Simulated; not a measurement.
Reactions of `C=C[SiH](F)F`.

Calculated with an electronic-structure code (gas phase, PBE0-D4/def2-TZVP geometries, no zero-point term in ΔE). CCSD(T)/CBS adds triple-zeta CCSD(T) − MP2 to the extrapolated MP2 energy (def2 sets, frozen cores). This one scheme is used for every species. DFT in def2-TZVPP. For Ge outer-core shells are correlated without core-valence functions, which leaves a few kJ/mol of doubt a bond. Scalar relativity is left out up to krypton. One conformer a species, not always the lowest.

| reaction | r2SCAN-D4 (kJ/mol) | B2PLYP (kJ/mol) | ωB97M-V (kJ/mol) | CCSD(T)/CBS(def2) (kJ/mol) |
| --- | --- | --- | --- | --- |
| `C=C[SiH](F)F` + HCl → `F[SiH](F)Cl` + ethylene | -97 | -96 | -95 | -94 |
| `C=C[SiH](F)F` + `C=N` → `C=N[SiH](F)F` + ethylene | -46 | -48 | -45 | -45 |
| `C=C[SiH](F)F` + GeH₄ → `C=C[SiH](F)[GeH3]` + H–F | 149 | 155 | 152 | 144 |
| `C=C[SiH](F)F` + `C=C[SiH2]S` → `C=C[SiH2]S[SiH](F)F` + ethylene | -65 | -57 | -63 | -62 |
| `C=C[SiH](F)F` + `S[SiH2]Cl` → `F[SiH](F)S[SiH2]Cl` + ethylene | -59 | -52 | -56 | -56 |
| `C=C[SiH](F)F` + `BN` → `BNC=C` + `F[SiH2]F` | 44 | 44 | 49 | 49 |
| `C=C[SiH](F)F` + H₂ → `F[SiH2]F` + ethylene | -2 | -13 | -7 | -8 |
| `C=C[SiH](F)F` + `C#CCO` → `C#CCOC=C` + `F[SiH2]F` | 53 | 54 | 58 | 60 |

Largest T1 diagnostic: 0.013, for `BNC=C`.

Wall times of runs on species here: PBE0-D4/def2-TZVP vibrational analysis (18 runs), 0.15 s to 3.6 min each. They ran on 2 to 4 threads of various AMD EPYC and Arm Neoverse processors (where recorded), plus one NVIDIA H100 GPU for one of the runs. Some shared hosts and GPUs; development build.
